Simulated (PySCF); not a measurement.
## Telling isomers of C₆H₉NO₂ apart by NMR

Method: GFN2-xTB structure, NMR shieldings at PBE0/pcSseg-1/GIAO, in PySCF 2.14.0 with density-fitted response routines (fast rotation and ring inversion assumed for equivalent nuclei, a single conformation, no solvent model, non-relativistic Hamiltonian).

Referencing at the same level of theory: ¹H (σref 31.72), ¹³C (σref 186.93) against TMS. Where no couplings were computed, multiplicities follow the n + 1 count of equivalent neighbours, and m marks all less simple cases (inequivalent or close neighbours, rings, F or P nearby). Acid and N–H amide carbonyl carbons lie up to 10 ppm further downfield in solution (hydrogen bonding). Shifts are as computed. Against solution values, carbons near 30 ppm lie about +3 ppm off and those near 130 ppm about +5 ppm. Of 1211 compounds with measured shifts, 218 miss one by over three times the rms of a fit or turn the order of signals round; such compounds aren't used in these exercises. OH and NH positions are gas-phase values without hydrogen bonding to other molecules.

(1) Tabulate the signals of `[H]/N=C\[C@H]1COCCC1=O`, `CC(=O)[C@@H]1C[C@H]1NC=O`, `C=CO/C=C/NC(C)=O` and their relative energies.

(2) What is the quickest way to tell [H]/N=C\[C@H]1COCCC1=O from CC(=O)[C@@H]1C[C@H]1NC=O?

(3) What is the quickest way to tell [H]/N=C\[C@H]1COCCC1=O from C=CO/C=C/NC(C)=O?

(4) What is the quickest way to tell CC(=O)[C@@H]1C[C@H]1NC=O from C=CO/C=C/NC(C)=O?

## Answers

(1) 
```json
{"SMILES": "[H]/N=C\\[C@H]1COCCC1=O", "carbon types": "1×C 2×CH 3×CH2", "δC": "210.2, 172.5, 76.9, 74.6, 68.4, 48.5", "δH": "11.09 (br s, 1H), 8.14 (d, 1H), 4.52 (m, 1H), 4.28 (m, 1H), 3.72 (m, 1H), 3.62 (m, 1H), 2.78 (m, 1H), 2.64 (m, 1H), 2.11 (m, 1H)", "E rel. (kcal/mol)": "14.3"}
{"SMILES": "CC(=O)[C@@H]1C[C@H]1NC=O", "carbon types": "1×C 3×CH 1×CH2 1×CH3", "δC": "208.9, 160.0, 36.9, 34.5, 32.1, 17.8", "δH": "8.19 (d, 1H), 4.06 (m, 1H), 3.99 (br, 1H), 2.35 (s, 3H), 1.71 (m, 1H), 1.60 (m, 1H), 0.75 (m, 1H)", "E rel. (kcal/mol)": "0.0"}
{"SMILES": "C=CO/C=C/NC(C)=O", "carbon types": "1×C 3×CH 1×CH2 1×CH3", "δC": "165.5, 157.6, 137.5, 116.5, 95.9, 24.3", "δH": "7.31 (m, 1H), 6.40 (m, 1H), 6.40 (d, 1H), 5.51 (br, 1H), 4.79 (m, 1H), 4.37 (m, 1H), 1.93 (s, 3H)", "E rel. (kcal/mol)": "17.7"}
```

Energies are electronic energies at PBE0/pcSseg-1 on these geometries, without zero-point or thermal terms, each for the one conformer computed, which needn't be the lowest.

(2) Both give the same number of carbon signals, but DEPT or the intensities differ. The first has an sp3 CH2 bonded to O at 76.9 ppm, the second a methyl carbon α to a carbonyl (CH3) at 34.5 ppm. Their most deshielded carbons lie at 210.2 and 208.9 ppm.

(3) Both give the same number of carbon signals, but DEPT or the intensities differ. The first has an sp3 CH α to a carbonyl at 68.4 ppm, the second a methyl carbon α to a carbonyl (CH3) at 24.3 ppm. Their most deshielded carbons lie at 210.2 and 165.5 ppm. In the proton spectra the most deshielded non-exchanging signals are 8.14 (d, 1H) and 7.31 (m, 1H).

(4) Both give the same number of carbon signals, with the same numbers of each carbon type, so the positions decide. The first has a three-membered-ring carbon (CH) at 36.9 ppm, the second a β carbon of an enol-ether or enamine type C=C (CH2) at 95.9 ppm. Their most deshielded carbons lie at 208.9 and 165.5 ppm. In the proton spectra the most deshielded non-exchanging signals are 8.19 (d, 1H) and 7.31 (m, 1H).

Timing: 3 timed runs behind this (PBE0/pcSseg-1 NMR shielding; inputs of 18 atoms) took 27 to 55 s of wall time each, on one thread of Arm Neoverse N1 or Intel Xeon Platinum 8488C (where recorded). Some hosts were shared, so the times are rough.
